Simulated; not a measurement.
Results of a calculation; reference values are marked as such.
All-electron atom: Ti IV in [Ar] 3d1 (the NIST ground configuration).

Level of theory: scalar-relativistic Kohn-Sham, SOGGA, spin-polarised, spherical densities, point nucleus; open shells are filled with parallel spins first (a radial shooting solver on a logarithmic mesh with Libxc functionals).

Energy parts (Ry):
part                       energy
total                 -1701.42706
kinetic                1715.87204
electron-nucleus      -4001.70622
Hartree                 664.35654
exchange-correlation    -79.94943

Orbitals (lengths in bohr, moments of r in powers of bohr; r(90%) holds 90 % of the orbital's charge):
orbital,occ.,eigenvalue (Ry),<r^2>,<1/r>,<r^4>,r(90%)
1s down,1,-359.8529,0.006524,21.78,0.0001095,0.124
1s up,1,-359.8523,0.006524,21.78,0.0001095,0.124
2s up,1,-41.90554,0.1252,4.542,0.02760,0.506
2s down,1,-41.87739,0.1250,4.544,0.02752,0.505
2p up,3,-35.11375,0.1039,4.446,0.02225,0.477
2p down,3,-35.09200,0.1037,4.449,0.02217,0.477
3s up,1,-7.00216,1.134,1.415,2.048,1.48
3s down,1,-6.91925,1.135,1.415,2.054,1.48
3p up,3,-5.23523,1.306,1.294,2.887,1.61
3p down,3,-5.15297,1.308,1.293,2.904,1.62
3d up,1,-2.57496,1.951,1.016,7.948,2.07
3d down,0,-2.49487,1.973,1.013,8.147,2.09
4s up,0,-1.94210,7.698,0.5105,86.48,3.77
4s down,0,-1.88411,7.711,0.5101,87.15,3.78
4p up,0,-1.53534,9.893,0.4492,144.4,4.29

The highest occupied level is 3d up at -35.034 eV. The density falls to 0.001 e/bohr^3 at r = 2.78 bohr. Spin moment in Bohr magnetons: 1.

Run time: the run behind this took 0.14 s on one thread (processor not recorded).
